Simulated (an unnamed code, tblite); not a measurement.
Cost and result up the ladder for InH2(NCO) (CH2InNO) (6 atoms). Charge 0, multiplicity 1. Geometry: PBE0-D4/def2-SVP.

```xyz
6

In   -0.9958   -0.6098    0.7768
H    -0.5548   -2.1926    1.2524
H    -2.3566    0.3991    1.0122
N     0.4578    0.2988   -0.3414
C     1.3083    0.8034   -1.0189
O     2.1411    1.3011   -1.6811
```

The unnamed code on 4 threads of Arm Neoverse V1 on a shared host; xTB runs through tblite. Times are rough, summed over both states, and most runs start from the orbitals of an earlier one. PBE0-D4/def2-TZVP serves as the yardstick here, not as an exact answer. The other state is a triplet.

In the def2 sets In takes a core potential; there is no spin–orbit coupling. The xTB rows come from tblite.

xTB has no spin-polarisation term.

```csv
level,functions,vertical triplet (eV),difference from PBE0-D4/def2-TZVP (eV)
r2SCAN-D4/def2-TZVP,155,4.16,-0.30
GFN2-xTB,23,4.21,-0.25
PBE-D4/def2-TZVP,155,4.06,-0.40
PBE0-D4/def2-TZVP,155,4.46,0.00
GFN1-xTB,25,6.55,2.09
```

Q: Estimate how long each takes.

A: PBE-D4/def2-TZVP 3 s; PBE0-D4/def2-TZVP 5.2 s; r2SCAN-D4/def2-TZVP 6.3 s. On shared hardware such times vary by a factor of up to 3.
